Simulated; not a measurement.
Saddle point of CH₇FGaN, closed shell (CH₅FGaN ([CH3][Ga]([NH2])[F]) + H₂ → CH₆GaN ([CH3][GaH][NH2]) + HF; bonds formed: Ga1–H6, F2–H5; bonds broken: Ga1–F2, H5–H6), PBE0-D4/def2-TZVP structure:

```xyz
11
angstrom
Ga -0.0975 0.1622 -0.1292
F 1.2649 0.6823 -1.5684
C 0.7826 -0.7181 1.3654
N -1.7147 -0.1603 -0.8940
H 0.8048 1.5669 -0.9465
H 0.1837 1.9209 -0.2125
H 1.8628 -0.5999 1.2745
H 0.4640 -0.2751 2.3109
H 0.5450 -1.7828 1.3878
H -2.1380 -1.0708 -0.8189
H -1.9576 0.2746 -1.7691
```

Energies are electronic, without zero-point energy. Barriers and step energies count from the start structure reached by relaxing down the imaginary mode; all methods use the PBE0-D4 structures, on which another method's saddle can fall below an end. Basis: def2-TZVPP, with def2-QZVPP for the basis limit; cores frozen in the correlated methods. Filled d shells of the heavier atoms are correlated. The def2 sets are not built for correlating such inner shells, so the correlated values are less sure here. B3LYP uses VWN-RPA correlation. Extrapolation: Hartree–Fock as exp(−7.88 √X), correlation as X^−2.97.

```csv
method,barrier (eV),step energy (eV)
SPW92,0.637,0.476
PBE-D4,0.978,0.613
BLYP-D4,1.162,0.715
r2SCAN-D4,1.078,0.740
B97M-V,1.146,0.657
PBE0-D4,1.080,0.613
B3LYP-D4,1.215,0.703
r2SCAN0-D4,1.147,0.708
BHLYP-D4,1.336,0.725
CAM-B3LYP-D4,1.203,0.710
wB97X-V,1.224,0.735
wB97M-V,1.198,0.703
B2PLYP,?,0.731
PBE-QIDH,1.184,0.673
RPA on PBE,1.236,0.714
HF,?,0.804
MP2,?,0.746
CCSD,1.317,0.704
CCSD(T),1.249,0.707
```

Problem. Fill in the withheld barriers. (To be estimated.)

Solution. Computed: B2PLYP 1.256; MP2 1.249; HF 1.712 eV. Each is the energy of the saddle less that of the start structure, by the same method.

For comparison, the barrier by CCSD(T) at an estimated basis limit (MP2 extrapolated from triple and quadruple zeta, plus CCSD(T) − MP2 in triple zeta) is 1.275 eV.

T1 diagnostic: at most 0.013.

Labels in which every atom is bracketed show which atoms are joined, not bond orders.

For scale, one of the runs: CCSD(T)/def2-TZVPP, 239 basis functions, launched by `dft run in.yaml --threads 8 --pin off --events-out ev --progress --plain --max-ram 19148MiB`. Time: 45 s of wall clock on 8 CPU threads of an Intel Xeon Platinum 8488C; the host was shared. Peak host memory: 4.8 GiB.
